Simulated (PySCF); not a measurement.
PySCF was given this input:
```python
from pyscf import gto, scf, dft, solvent

mol = gto.M(
    atom='''
O     0.072437    1.403210   -0.197336
C    -0.003743    0.039027    0.514568
H     0.678774    1.903421    0.355744
C    -1.295482   -0.576668   -0.043471
C     1.168255   -0.779392   -0.074952
H    -1.321613   -0.690325   -1.147815
H     1.156039   -0.896331   -1.179742
H    -2.156850    0.037738    0.236541
H     2.129441   -0.318226    0.186784
H    -1.440571   -1.573077    0.391220
H     1.161096   -1.786682    0.359086
''',
    basis='6-31g*',
    charge=-1,
    spin=0,
    verbose=4,
)

mf = dft.RKS(mol)
mf.xc = 'm062x'
mf = mf.PCM()
mf.with_solvent.method = 'IEF-PCM'
mf.with_solvent.eps = 1.8819
mf.kernel()
```

Q: Predict the total energy from M062X/6-31G*, IEF-PCM(n-hexane) (PySCF).

A: -193.595687 Ha

Q: Predict the Mulliken (on the basis functions themselves) charges in atom order from M062X/6-31G*, IEF-PCM(n-hexane).

A: O1 -0.78, C2 -0.04, H3 0.36, C4 -0.47, C5 -0.46, H6 0.03, H7 0.03, H8 0.09, H9 0.07, H10 0.08, H11 0.07

Q: Estimate the HOMO-LUMO gap that M062X/6-31G*, IEF-PCM(n-hexane) returns for this input.

A: 7.73 eV

Q: What HOMO energy does M062X/6-31G*, IEF-PCM(n-hexane) give?

A: -0.97 eV
